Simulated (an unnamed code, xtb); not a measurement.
Molecule: H4O2, net charge 1, doublet state. It need not be the lowest isomer of its formula. SMILES: O.[OH2+]

Atoms: O1, H2, H3, O4, H5, H6. Bonds: O1-H2, O1-H3, O4-H5, O4-H6. At every level the structure is the hemibonded water dimer cation: O1 and O4 are joined by a two-centre, three-electron bond, and the two H2O units share the charge equally, although the SMILES puts it on one.

Optimised bond lengths (Å) and angles (degrees) at several levels: GFN2-xTB with xtb; SVWN5/def2-TZVP with the unnamed code; r2SCAN/def2-TZVP with the unnamed code; PBE0/def2-TZVP with the unnamed code; MP2/def2-TZVP with the unnamed code.

| coordinate | GFN2-xTB | SVWN5/def2-TZVP | r2SCAN/def2-TZVP | PBE0/def2-TZVP | MP2/def2-TZVP |
|---|---|---|---|---|---|
| O1-H2 | 0.976 | 0.991 | 0.980 | 0.977 | (withheld) |
| O1-H3 | 0.976 | 0.992 | 0.980 | 0.978 | (withheld) |
| H2-O1-H3 | 109.9 | 106.2 | 105.3 | 106.0 | (withheld) |

Task: Some entries are withheld; supply them.

Result: 
- O1-H2, MP2/def2-TZVP: 0.982
- O1-H3, MP2/def2-TZVP: 0.982
- H2-O1-H3, MP2/def2-TZVP: 105.5
